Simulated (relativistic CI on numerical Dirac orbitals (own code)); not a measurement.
Slater and spin-orbit integrals, Ts⁵³⁺

Calculated at this level of theory: Dirac-Coulomb-Breit CI, orbitals from a KLI potential per configuration, model QED (radiative potential, 1s self-energy scaled to tabulated hydrogen-like ionisation energies up to Z = 110 and extrapolated), unscaled Slater integrals (own radial code, finite nucleus).

Slater integrals F^k, G^k are unscaled and averaged over j, outside the closed core [Kr] 4d10; ζ comes from projecting the Hamiltonian with its Breit term on Σ l·s of the shell.

- 4f¹⁴5s²5p²: F^2(5p,5p) = 237670, ζ(5p) = 1.9884e+06 cm⁻¹; <r>(5p) = 0.4282, <r^2>(5p) = 0.2066 (bohr units).
- 4f¹⁴5s²5p5d: ζ(5p) = 1.9903e+06, F^2(5p,5d) = 226880, G^1(5p,5d) = 274260, G^3(5p,5d) = 176160, ζ(5d) = 190900 cm⁻¹; <r>(5p) = 0.4282, <r^2>(5p) = 0.2066, <r>(5d) = 0.4596, <r^2>(5d) = 0.2384 (bohr units).
- 4f¹⁴5s5p³: F^2(5p,5p) = 237720, G^1(5s,5p) = 289100, ζ(5p) = 1.9834e+06 cm⁻¹; <r>(5s) = 0.3871, <r^2>(5s) = 0.1677, <r>(5p) = 0.4281, <r^2>(5p) = 0.2065 (bohr units).

Averages of the first 10 configurations, taken without configuration mixing, which lowers the lowest level and can move excited configurations by several eV; other configurations of the list can lie among them:

```
Configuration  Parity  States  Average energy above the lowest level (eV)
   4f¹⁴5s²5p²    even      15                                       491.2
  4f¹⁴5s²5p5d     odd      60                                       841.6
    4f¹⁴5s5p³     odd      40                                       862.3
   4f¹⁴5s²5d²    even      45                                      1195.1
      4f¹⁴5p⁴    even      15                                      1243.7
  4f¹⁴5s²5p5f    even      84                                      1105.0
  4f¹⁴5s5p²5d    even     300                                      1208.4
  4f¹⁴5s²5p5g     odd     108                                      1335.8
   4f¹⁴5s²5f²    even      91                                      1719.5
  4f¹⁴5s5p²5f     odd     420                                      1472.5
```

Run time: the calculation behind this took 1.2 s on one thread (processor not recorded).
